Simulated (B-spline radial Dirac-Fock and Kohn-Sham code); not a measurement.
**Binding energies of Rf⁶⁹⁺ at several levels of theory**

System: the Rf⁶⁹⁺ ion in the configuration [Ar] 3d10 4s2 4p5 (predicted ground configuration).

The density-functional columns are spherical, spin-unpolarised Dirac-Kohn-Sham results without Breit or QED terms: −ε is minus the orbital energy of the initial state and ΔSCF the difference of two total energies. The reference in the last column comes from ΔSCF Dirac-Fock with Breit, self-energy and vacuum polarisation, finite nucleus, configuration average. All numbers are from a B-spline atomic structure program, in eV; a selection of levels is shown. The Kohn-Sham columns are given as differences from the reference. For the 1s level of heavy atoms much of the gap between ΔSCF and the reference is the Breit and QED part, -1148.2 eV here; for other levels the error of the functional can be larger.

| level | LDA −ε − DF | LDA ΔSCF − DF | Dirac-Fock |
| --- | --- | --- | --- |
| K (1s) | +159.0 | +1164.0 | 161378.9 |
| L1 (2s) | -216.1 | +17.0 | 35512.8 |
| L2 (2p1/2) | -111.7 | +187.1 | 34522.2 |
| M1 (3s) | -154.6 | -60.6 | 12518.6 |
| M2 (3p1/2) | -119.2 | -18.1 | 12079.1 |
| M4 (3d3/2) | -87.9 | +12.6 | 9662.8 |
| M5 (3d5/2) | -93.1 | +3.0 | 9332.6 |
| N1 (4s) | -49.2 | -0.8 | 6029.7 |
| N2,3 (4p) | -31.9 | +14.1 | 5417.4 |

Values without a named source are computed, but for edge energies of neutral atoms, which are taken from tables.
